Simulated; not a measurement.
Results of a calculation; reference values are marked as such.
All-electron atom: the berkelium ion Bk90+ in [He] 2s2 2p3 (the NIST ground configuration).

Code: a radial shooting solver on a logarithmic mesh with Libxc functionals. Model: scalar-relativistic Kohn-Sham, PBEsol, spin-polarised, spherical densities, finite nucleus; open shells are filled with parallel spins first (spin-orbit coupling, left out, can overturn this in heavy ions); Fermi nuclear charge, rms radius 5.82 fm (estimated from 0.836 A^(1/3) + 0.57 fm).

Energy parts (hartree):
part                       energy
total                 -17156.5642
kinetic                22691.7245
electron-nucleus      -40340.4765
Hartree                  637.2888
exchange-correlation    -145.1011

Orbitals (lengths in bohr, moments of r in powers of bohr; r(max) is where P^2 peaks):
| orbital | occ. | eigenvalue (hartree) | <r^2> | <r^4> | r(max) |
|---|---|---|---|---|---|
| 1s up | 1 | -5272.115 | 0.0002239 | 1.457e-07 | 0.007357 |
| 1s down | 1 | -5269.328 | 0.0002236 | 1.454e-07 | 0.007354 |
| 2s up | 1 | -1306.125 | 0.003173 | 0.00001753 | 0.04381 |
| 2s down | 1 | -1301.136 | 0.003183 | 0.00001764 | 0.04385 |
| 2p up | 3 | -1137.940 | 0.002858 | 0.00001604 | 0.03772 |
| 2p down | 0 | -1132.379 | 0.002871 | 0.00001621 | 0.03778 |
| 3s up | 0 | -544.1748 | 0.01756 | 0.0004533 | 0.1179 |
| 3s down | 0 | -542.6846 | 0.01762 | 0.0004567 | 0.1181 |
| 3p up | 0 | -495.0921 | 0.01816 | 0.0004998 | 0.1191 |
| 3p down | 0 | -493.5272 | 0.01825 | 0.0005046 | 0.1194 |

The highest occupied level is 2p up at -30965 eV. For comparison, the ionisation energy in NIST's Atomic Spectra Database is 29800 eV (theoretical). In exact Kohn-Sham theory the highest level is minus the ionisation energy, but local and semilocal functionals leave it too shallow, through self-interaction and a potential that decays too fast; potentials with the right tail come closer. Summed over all electrons, <r^2> = 0.01538 bohr^2, which gives a Langevin (diamagnetic) susceptibility term of -0.0122 x 10^-6 cm^3/mol. The spin density at the nucleus is -1937 e/bohr^3 (1s -4613, 2s 2675). Spin moment in Bohr magnetons: 3. The electron density at the nucleus is 1.018e+07 e/bohr^3 (large components only). The density falls to 0.001 e/bohr^3 at r = 0.23 bohr.

Time and hardware: the calculation behind this needed 0.08 s of wall time on one thread (processor not recorded).
